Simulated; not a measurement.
Reactions of `C[S][Zn][S]C`.

Isolated molecules relaxed with PBE0-D4/def2-TZVP; ΔE leaves out vibrations. CBS: MP2 limit from def2 TZ/QZ plus the TZ coupled-cluster correction, frozen cores. Functionals use def2-TZVPP. def2 core potentials past Kr. For Br, Ge, Se, Sn, Te outer-core shells are correlated without core-valence functions, which leaves a few kJ/mol of doubt a bond. Scalar relativity is left out up to krypton. One conformer a species, not always the lowest.

```
                                                            reaction  r2SCAN-D4 (kcal/mol)  CCSD(T)/CBS(def2) (kcal/mol)
     `C[S][Zn][S]C` + `[GeH3][TeH]` → `C[Te][GeH3]` + `C[S][Zn][SH]`                  -6.7                          -8.2
 `C[S][Zn][S]C` + `[NH2][Ge][SH]` → `C[S][Zn][SH]` + `C[S][Ge][NH2]`                  -2.4                          -2.7
   `C[S][Zn][S]C` + `[Cl][Sn][Br]` → `C[S][Zn][Br]` + `C[S][Sn][Cl]`                  -4.7                          -5.6
       `C[S][Zn][S]C` + `OB(O)[TeH]` → `C[Te]B(O)O` + `C[S][Zn][SH]`                  -8.2                         -10.0
`C[S][Zn][S]C` + `C=CN[SiH2]Cl` → `C=CN(C)[SiH2]Cl` + `C[S][Zn][SH]`                  -0.6                          -1.2
 `C[S][Zn][S]C` + `CO[SiH2][SeH]` → `CO[SiH2][Se]C` + `C[S][Zn][SH]`                  -5.7                          -6.2
```

Largest T1 diagnostic: 0.015, for `C[S][Sn][Cl]`.

Wall times of runs on species here: PBE0-D4/def2-TZVP vibrational analysis (12 runs), 18 s to 2.7 min each. They ran on 2 to 4 threads of various AMD EPYC, Arm Neoverse and Intel Xeon processors (where recorded), plus one NVIDIA H100 GPU for 2 of the runs. Some shared hosts and GPUs; development build.
